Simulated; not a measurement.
`CB1O[SiH2]1` + NH₃ → `NB1O[SiH2]1` + CH₄  (ligand exchange at a B–C bond)

Calculated with an electronic-structure code (gas phase, PBE0-D4/def2-TZVP geometries, no zero-point term in ΔE). CCSD(T)/CBS is the MP2 limit (def2-TZVPP, def2-QZVPP) plus CCSD(T) − MP2 in def2-TZVPP, frozen cores. This one scheme is used for every species. Functionals use def2-TZVPP. B3LYP here is the variant with VWN-RPA as its local correlation; programs differ in this. HSE06 is defined as in plane-wave codes. One conformer a species, not always the lowest.

| level | ΔE (kJ/mol) | difference from CCSD(T)/CBS |
| --- | --- | --- |
| BLYP-D4 | -102.3 | -5.9 |
| HSE06-D4 | -99.7 | -3.3 |
| BHLYP-D4 | -106.4 | -10.0 |
| B2PLYP | -102.9 | -6.5 |
| PBE | -98.5 | -2.1 |
| revPBE | -96.0 | 0.4 |
| B3LYP | -104.2 | -7.8 |
| r2SCANh | -102.5 | -6.1 |
| BHLYP | -107.0 | -10.6 |
| RPA@PBE/def2-TZVPP | -94.3 | 2.1 |
| CCSD/def2-SVP | -110.0 | -13.6 |
| MP2/def2-TZVPP | -100.0 | -3.6 |
| SCS-MP2/def2-QZVPP | -99.8 | -3.4 |
| HF/CBS(def2) | -107.5 | -11.1 |
| MP2/CBS(def2) | -98.8 | -2.4 |
| CCSD/CBS(def2) | -97.5 | -1.1 |
| CCSD(T)/CBS | -96.4 | 0 |

Largest T1 diagnostic among the species: 0.015.

In def2-TZVPP, CCSD(T) changes the Hartree–Fock value by +10.4 kJ/mol (the triples alone add +1.2 kJ/mol) and MP2 changes it by +8.0 kJ/mol. Leaving LDA and LC-ωPBE aside and taking each functional with its dispersion term where it has one, the values, not all of them listed here, spread over 9.6 kJ/mol, from BHLYP-D4 to revPBE-D4. LDA lies −6.6 kJ/mol from PBE without D4. At CCSD(T), def2-SVP lies −13.1 kJ/mol from the extrapolated value and def2-TZVPP −1.2 kJ/mol.

CCSD(T)/CBS has its own doubt, a few kJ/mol and more with outer-core shells, so smaller differences from it don't rank the levels.

Wall times of runs on species here (4 to 9 atoms): BLYP-D4/def2-TZVPP single point (4 runs), 0.25 to 1.9 s each; CCSD(T)/def2-SVP single point (4 runs), 0.2 to 2.1 s each; PBE-D4/def2-TZVPP single point (4 runs), 0.3 to 2.3 s each; CCSD(T)/def2-QZVPP single point (2 runs), 4.8 to 10 s each; MP2/def2-QZVPP single point (2 runs), 12 to 16 s each; PBE0-D4/def2-TZVP vibrational analysis (4 runs), 1.7 to 90 s each. They ran on 2 threads of AMD EPYC 7R13 or Arm Neoverse V2 (where recorded). Some hosts were shared, so the times are rough. The program was a development build.
